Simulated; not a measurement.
Reactions of C2H8BNO, SMILES `COB(C)N`.

Computed with an electronic-structure code on PBE0-D4/def2-TZVP structures; ΔE is electronic, products minus reactants. CBS: MP2 limit from def2 TZ/QZ plus the TZ coupled-cluster correction, frozen cores. This one scheme is used for every species. Double bonds are as drawn, so ΔE can hold a change between cis and trans. DFT in def2-TZVPP. Elements past krypton have def2 core potentials. For Br, Ge, Sn outer-core shells are correlated without core-valence functions, which leaves a few kJ/mol of doubt a bond. Scalar relativity is left out up to krypton. Each species was taken in one conformer, which may not be the lowest.

```json
{"reaction": "`COB(C)N` + `[F][Ge]([F])([Br])[Br]` → `COB(N)Br` + `[CH3][Ge]([F])([F])[Br]`", "B2PLYP (kJ/mol)": "-23", "PBE-D4 (kJ/mol)": "-20", "r2SCAN-D4 (kJ/mol)": "-22", "CCSD(T)/CBS(def2) (kJ/mol)": "-29"}
{"reaction": "`COB(C)N` + `[OH][Al]([OH])[SH]` → `COB(C)O` + `[NH2][Al]([OH])[SH]`", "B2PLYP (kJ/mol)": "20", "PBE-D4 (kJ/mol)": "19", "r2SCAN-D4 (kJ/mol)": "19", "CCSD(T)/CBS(def2) (kJ/mol)": "19"}
{"reaction": "`COB(C)N` + `CS[SiH2][SiH2]N` → `CSB(C)N` + `CO[SiH2][SiH2]N`", "B2PLYP (kJ/mol)": "28", "PBE-D4 (kJ/mol)": "34", "r2SCAN-D4 (kJ/mol)": "32", "CCSD(T)/CBS(def2) (kJ/mol)": "31"}
{"reaction": "`COB(C)N` + `[F][Sn]([F])([F])[SiH3]` → `CB(N)[SiH3]` + `C[O][Sn]([F])([F])[F]`", "B2PLYP (kJ/mol)": "177", "PBE-D4 (kJ/mol)": "172", "r2SCAN-D4 (kJ/mol)": "176", "CCSD(T)/CBS(def2) (kJ/mol)": "170"}
{"reaction": "`COB(C)N` + `CNN` → `CNB(C)N` + `CON`", "B2PLYP (kJ/mol)": "83", "PBE-D4 (kJ/mol)": "75", "r2SCAN-D4 (kJ/mol)": "80", "CCSD(T)/CBS(def2) (kJ/mol)": "83"}
{"reaction": "`COB(C)N` + `CCF` → `CB(N)F` + `CCOC`", "B2PLYP (kJ/mol)": "-36", "PBE-D4 (kJ/mol)": "-33", "r2SCAN-D4 (kJ/mol)": "-35", "CCSD(T)/CBS(def2) (kJ/mol)": "-35"}
{"reaction": "`COB(C)N` + `[SiH3]/C=C/C[SiH3]` → `COB(N)[SiH3]` + `CC/C=C/[SiH3]`", "B2PLYP (kJ/mol)": "60", "PBE-D4 (kJ/mol)": "51", "r2SCAN-D4 (kJ/mol)": "60", "CCSD(T)/CBS(def2) (kJ/mol)": "60"}
{"reaction": "`COB(C)N` + `OB[CH2][AlH2]` → `CO[B](C)[AlH2]` + `NCBO`", "B2PLYP (kJ/mol)": "248", "PBE-D4 (kJ/mol)": "229", "r2SCAN-D4 (kJ/mol)": "250", "CCSD(T)/CBS(def2) (kJ/mol)": "246"}
{"reaction": "`COB(C)N` + `C[SiH3]` → `CB(N)C[SiH3]` + CH₃OH", "B2PLYP (kJ/mol)": "113", "PBE-D4 (kJ/mol)": "101", "r2SCAN-D4 (kJ/mol)": "109", "CCSD(T)/CBS(def2) (kJ/mol)": "105"}
{"reaction": "`COB(C)N` + CH₃OH → `COB(N)OC` + CH₄", "B2PLYP (kJ/mol)": "-122", "PBE-D4 (kJ/mol)": "-112", "r2SCAN-D4 (kJ/mol)": "-122", "CCSD(T)/CBS(def2) (kJ/mol)": "-118"}
```

Largest T1 diagnostic: 0.015, for `C[O][Sn]([F])([F])[F]`.

Wall times of runs on species here (5 to 15 atoms): PBE-D4/def2-TZVPP single point (30 runs), 0.3 to 7.5 s each on 2 to 8 threads, plus one NVIDIA H100 GPU for one of the runs; r2SCAN-D4/def2-TZVPP single point (30 runs), 0.6 to 18 s each on 2 to 8 threads, plus one NVIDIA H100 GPU for one of the runs; PBE0-D4/def2-TZVP relaxation (30 runs), 0.85 to 92 s each on 2 to 8 threads, plus one NVIDIA H100 GPU for 3 of the runs; PBE0-D4/def2-TZVP vibrational analysis (18 runs), 1.7 s to 5.2 min each on 2 to 8 threads. They ran on various AMD EPYC, Arm Neoverse and Intel Xeon processors (where recorded). Some hosts and some GPUs were shared, and the program was a development build.
